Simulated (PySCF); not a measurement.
## Calibrating a computed vertical ionisation energy

Level of theory: ωB97X-D3(BJ)/ma-def2-TZVP single points in PySCF, grid level 2; every species was optimised with PBE0-D3(BJ)/def2-SVP. The prefix ma- adds one diffuse s and one diffuse p function on all atoms but H. ωB97X-D3(BJ) is ωB97X-V with D3(BJ) in place of VV10.

| molecule | computed / eV | measured / eV |
| --- | --- | --- |
| tetrafluoroethene, `FC(F)=C(F)F` (C2F4) | 10.28 | 10.56 |
| `C=C(F)F` (C2H2F2) | 10.44 | ? |
| 1,1,1-trifluoroacetone, `CC(=O)C(F)(F)F` (C3H3F3O) | 10.90 | 11.00 |
| trifluoroacetic acid, `O=C(O)C(F)(F)F` (C2HF3O2) | 11.95 | 12.00 |
| hexafluoroethane, `FC(F)(F)C(F)(F)F` (C2F6) | 14.17 | 14.50 |
| tetrafluoromethane, `FC(F)(F)F` (CF4) | 15.90 | 16.25 |

Fit a straight line to the complete rows and predict the measured value of vinylidene fluoride, `C=C(F)F` (C2H2F2).

measured = -0.223 + 1.035·computed (5 points, rms 0.10 eV, correlation 0.999). At 10.44 this gives 10.58 eV; the measured value is 10.70 eV, so the fit is off by 0.12.

Measured values: NIST Chemistry WebBook, evaluated or the median of agreeing entries.

(vinylidene fluoride) Hardware: 1 thread of Arm Neoverse V2, shared with other jobs. Command: `OMP_NUM_THREADS=1 python redox_run.py task.json out`. Structures, frequencies and single points: 110 s.
